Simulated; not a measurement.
Reactions of C3H6ClFSi (`C=CC[SiH](F)Cl`).

Gas-phase electronic energies from the program, PBE0-D4/def2-TZVP geometries. CBS: MP2 limit from def2 TZ/QZ plus the TZ coupled-cluster correction, frozen cores. This one scheme is used for every species. Functionals use def2-TZVPP. B3LYP here is the variant with VWN-RPA as its local correlation; programs differ in this. For Ge outer-core shells are correlated without core-valence functions, which leaves a few kJ/mol of doubt a bond. Scalar relativity is left out up to krypton. Each species was taken in one conformer, which may not be the lowest.

```csv
reaction,CCSD(T)/CBS(def2) (kJ/mol)
`C=CC[SiH](F)Cl` + `[SiH3][GeH3]` → `C=[CH][GeH2][SiH3]` + `C[SiH](F)Cl`,?
`C=CC[SiH](F)Cl` + `O[SiH3]` → `F[SiH](Cl)O[SiH3]` + `C=CC`,-129
`C=CC[SiH](F)Cl` + `CC(C)C` → `C=CCC(C)C` + `C[SiH](F)Cl`,-4
`C=CC[SiH](F)Cl` + `[SH][GeH3]` → `F[SiH](Cl)[S][GeH3]` + `C=CC`,?
`C=CC[SiH](F)Cl` + H–F → `F[SiH](F)Cl` + `C=CC`,-141
`C=CC[SiH](F)Cl` + GeH₄ → `C=C[CH2][GeH3]` + `F[SiH2]Cl`,23
```

Fill in the missing values. (Estimate.)

The program gave: `C=CC[SiH](F)Cl` + `[SiH3][GeH3]` → `C=[CH][GeH2][SiH3]` + `C[SiH](F)Cl`: -23.7 kJ/mol; `C=CC[SiH](F)Cl` + `[SH][GeH3]` → `F[SiH](Cl)[S][GeH3]` + `C=CC`: -64.4 kJ/mol.

Largest T1 diagnostic: 0.012, for `C=[CH][GeH2][SiH3]`.

Wall times of runs on species here (2 to 18 atoms): PBE0-D4/def2-TZVPP single point (16 runs), 0.15 to 4.8 s each on 2 to 4 threads, plus one NVIDIA H100 GPU for 2 of the runs; PBE0-D4/def2-TZVP vibrational analysis (13 runs), 1.2 s to 3 min each on 2 to 4 threads. They ran on various AMD EPYC, Arm Neoverse and Intel Xeon processors (where recorded). Some hosts and some GPUs were shared, and the program was a development build.
